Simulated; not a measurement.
Results of a calculation; reference values are marked as such.
Question: Coherent X-ray form factor from a spherical all-electron density. Level of theory: scalar-relativistic Kohn-Sham, r2SCAN, spin-polarised, spherical densities, finite nucleus; meta-GGA in the generalised Kohn-Sham scheme; Fermi nuclear charge, rms radius of each element as measured or else 0.836 A^(1/3) + 0.57 fm (a radial shooting solver on a logarithmic mesh with Libxc functionals).

| sin(theta)/lambda (1/angstrom) | f0 (electrons) |
|---|---|
| 0.05 | 82.669 |
| 0.1 | 79.307 |
| 0.15 | 75.101 |
| 0.2 | 70.851 |
| 0.25 | 66.835 |
| 0.3 | 63.082 |
| 0.4 | 56.272 |
| 0.5 | 50.352 |
| 0.6 | 45.308 |
| 0.8 | 37.378 |
| 1 | 31.293 |
| 1.25 | 25.267 |
| 1.5 | 20.777 |
| 2 | 15.627 |

The species is in the configuration that NIST lists as its ground one. Which atom or ion scatters so?

Answer: Neutral polonium, [Hg] 6p(up 3, down 1). Extrapolating in s^2 from the first two rows gives f0(0) = 83.8, near the electron count 84; among species with that count, the fall with angle is slower the higher Z, and the table is that of Z = 84; from so few rows the species is fixed only to a neighbour or two.

Run time: the calculation behind this needed 0.34 s on one thread (processor not recorded).
